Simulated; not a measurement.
Ideal-gas functions of CH₄FNSi (`C=N[SiH2]F`) at 298.15 K and 1 bar, from a frequency run at PBE0-D4/def2-TZVP.

Molar mass 77.13 g/mol, point group Cs (symmetry number 1), electronic degeneracy 1, moments of inertia 38.936, 118.074, 150.909 u Å². Harmonic wavenumbers (cm⁻¹, unscaled): 125, 168, 388, 462, 714, 730, 756, 859, 929, 956, 1133, 1221, 1525, 1780, 2264, 2267, 3000, 3079.

Use S(trans) = R[1.5 ln M + 2.5 ln T − 1.1517]; rotational temperatures θ = 24.2544 K / I; S(rot) = R[ln(√π/σ · √(T³/θAθBθC)) + 1.5]; for each mode x = 1.438777 ν̃/T, S = R[x/(eˣ − 1) − ln(1 − e⁻ˣ)] and H = RT x/(eˣ − 1); 1 cm⁻¹ = 0.0119627 kJ/mol; R = 8.31446 J/(mol·K).

**Question.** By hand: the entropy, in J/(mol·K).

**Answer.** Translation 163.1. Rotation: θ = 0.6229, 0.2054, 0.1607 K, giving 104.4. Vibration, mode by mode: 12.64, 10.28, 4.22, 3.18, 1.21, 1.14, 1.03, 0.69, 0.52, 0.47, 0.23, 0.16, 0.04, 0.01, 0.00, 0.00, 0.00, 0.00, in all 35.8. Electronic 0.0. Sum 303.3 J/(mol·K).

**Question.** By hand: H − E and G − E in kJ/mol, counted from the electronic energy.

**Answer.** Zero-point energy ½ × 22356 × 0.0119627 = 133.7; thermal vibration 6.2; translation, rotation and pV give 4 RT = 9.9. H − E = 149.8 kJ/mol, and G − E = 149.8 − 298.15 × 303.3/1000 = 59.4 kJ/mol.

Vibration gives 12 % of the entropy, 12.6 J/(mol·K) of it from the mode under 150 cm⁻¹: soft modes count most, and the harmonic formula is weakest for them. The sum counts one conformer and one mirror image; others add a mixing term.

Wall times of runs on this molecule (8 atoms): PBE0-D4/def2-TZVP relaxation, 21 s; PBE0-D4/def2-TZVP vibrational analysis, 81 s. They ran on 2 threads of Arm Neoverse V2. The hosts were shared with other jobs. The program was a development build.
